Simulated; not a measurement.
Reactions of CH9NSSi2, SMILES `NC[SiH2]S[SiH3]`.

Program: an electronic-structure code. Geometries: PBE0-D4/def2-TZVP. ΔE: electronic, gas phase. CCSD(T)/CBS is the MP2 limit (def2-TZVPP, def2-QZVPP) plus CCSD(T) − MP2 in def2-TZVPP, frozen cores. This one scheme is used for every species. DFT in def2-TZVPP. Elements past krypton have def2 core potentials. For Ge, Sn outer-core shells are correlated without core-valence functions, which leaves a few kJ/mol of doubt a bond. Scalar relativity is left out up to krypton. Each species was taken in one conformer, which may not be the lowest.

```csv
reaction,ωB97X-V (kJ/mol),r2SCAN-D4 (kJ/mol),PBE-D4 (kJ/mol),HF/CBS(def2) (kJ/mol)
`NC[SiH2]S[SiH3]` + `CBCl` → `C[SiH2]S[SiH3]` + `NCBCl`,-8,-8,-5,-14
`NC[SiH2]S[SiH3]` + `C[CH2][AlH2]` → `NC[SiH2][AlH2]` + `CCS[SiH3]`,100,105,95,98
`NC[SiH2]S[SiH3]` + `C[NH][AlH][SH]` → `CN[SiH2]CN` + `[SiH3][S][AlH][SH]`,-12,-9,-5,-20
`NC[SiH2]S[SiH3]` + `[OH][Sn]([F])([F])[F]` → `[F][Sn]([F])([F])[O][SiH3]` + `NC[SiH2]S`,-34,-26,-12,-69
`NC[SiH2]S[SiH3]` + `FC1NCO1` → `FC1OCN1[SiH3]` + `NC[SiH2]S`,13,19,25,-2
`NC[SiH2]S[SiH3]` + `NC=O` → `NC[SiH2]N` + `O=CS[SiH3]`,54,54,59,54
`NC[SiH2]S[SiH3]` + `[SiH3][NH][GeH3]` → `[SiH3][N]([SiH3])[GeH3]` + `NC[SiH2]S`,4,10,16,-6
`NC[SiH2]S[SiH3]` + `C#CCS` → `C#C[SiH2]CN` + `[SiH3]SCS`,50,52,54,50
`NC[SiH2]S[SiH3]` + `N[SiH3]` → `N[SiH2]S[SiH3]` + `NC[SiH3]`,-7,-6,-4,-13
`NC[SiH2]S[SiH3]` + `C=C[SiH](F)F` → `C=C[SiH2]CN` + `F[SiH](F)S[SiH3]`,12,11,12,11
```

Question: Give the CCSD(T)/CBS values in the same order. (An estimate is asked.)

Answer: Computed: -8, 103, -12, -36, 14, 47, 2, 47, -7, 13 kJ/mol.

Largest T1 diagnostic: 0.017, for `O=CS[SiH3]`.

Wall-clock times of runs on species here (6 to 15 atoms): PBE-D4/def2-TZVPP single point (29 runs), 0.35 to 6.5 s each on 2 to 8 threads, plus one NVIDIA H100 GPU for one of the runs; PBE0-D4/def2-TZVP vibrational analysis (20 runs), 7 s to 6.6 min each on 2 to 8 threads. They ran on various AMD EPYC, Arm Neoverse and Intel Xeon processors (where recorded). Some hosts and some GPUs were shared, so the times are rough. The program was a development build.
